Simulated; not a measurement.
Starting geometry of a relaxation: GeF2Cl2, start shape: square pyramidal with the centre at the apex.

```xyz
5

Ge     0.0860     0.0860     0.7112
F      1.7775     0.0860    -0.0775
F      0.0860     1.7775    -0.0775
Cl    -2.0355     0.0860    -0.2781
Cl     0.0860    -2.0355    -0.2781
```
Charge 0, spin multiplicity 1.

Calculation: PBE0/def2-TZVP, restricted.

After 7 energy evaluations the energy has fallen by 312.0 kJ/mol and the intended bonds are there, in a shape that is square planar, trans Cl/F, Cl/F. The end point (C2v): first-order saddle, 153i cm⁻¹. The lowest imaginary mode moves mainly F2, F3. The symmetry of the start probably held the run here.
Followed downhill from there, the structure relaxes by a further 199.9 kJ/mol and now the bonds are those of the previous point, in a shape that is tetrahedral (now against before: Cl–Ge 2.10 against 2.15 Å; sorted bond angles differing by up to 68°). The end point (C2v): minimum.

Final distances Ge1–F2 1.705 Å, Ge1–F3 1.705 Å, Ge1–Cl4 2.097 Å, Ge1–Cl5 2.097 Å; angles at Ge1 106, 109, 109, 109, 109, 113°.

Bonds are judged by distance (1.2 times the sum of covalent radii, 1.32 for bridging hydrogen, 1.5 where pieces are held stiffly; atoms across a flat four-ring of two O, N, S or halogen bridges, and doubly bridged s-block atoms, are not joined).
